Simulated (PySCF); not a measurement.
C2H6AlNO2, neutral, multiplicity 1. Atoms are numbered in the order given.

```xyz
12

Al    -0.1421     0.3538    -1.2740
H     -1.1318    -0.6513    -2.0164
O      1.5652     0.2458    -1.5463
H      1.9049     0.0209    -2.4135
O     -0.8155     1.9074    -0.9410
H     -0.2458     2.6409    -0.7043
C     -0.2719    -1.5857     2.9455
C     -0.1985    -0.9650     1.6418
N     -0.1402    -0.4708     0.6045
H     -0.6307    -0.8556     3.6849
H      0.7243    -1.9432     3.2428
H     -0.9667    -2.4370     2.9118
```
Charge 0, spin multiplicity 1.

Coordinates come from a PBE0-D3(BJ)/def2-SVP optimisation. The structure was generated by enumeration; whether it is a known compound was not checked. The values are those of a single conformer.

Calculation: PySCF with C-PCM-B3LYP/def2-SVP.

The values are the electrostatic part of the solvation free energy, E(continuum) − E(gas) at the gas-phase geometry, in a cavity of scaled van der Waals radii (PySCF's table); cavitation and dispersion terms are not included. A continuum can't describe solvent molecules that bind to the metal. In vacuum the orbital gap is 5.88 eV. The dipole moment in vacuum is 7.38 D.

```json
[
 {"solvent": "water", "ε": "78.36", "ΔG(elec) (kcal/mol)": "(withheld)", "dipole (D)": "(withheld)", "gap (eV)": "(withheld)"},
 {"solvent": "chlorobenzene", "ε": "5.70", "ΔG(elec) (kcal/mol)": "-14.4", "dipole (D)": "8.43", "gap (eV)": "6.92"},
 {"solvent": "acetone", "ε": "20.49", "ΔG(elec) (kcal/mol)": "-16.9", "dipole (D)": "8.62", "gap (eV)": "7.10"}
]
```

Fill in the missing entries. (An estimate is asked for; the answer gives what the named calculation found.)


- water, ΔG(elec) (kcal/mol): -17.7
- water, dipole (D): 8.68
- water, gap (eV): 7.15
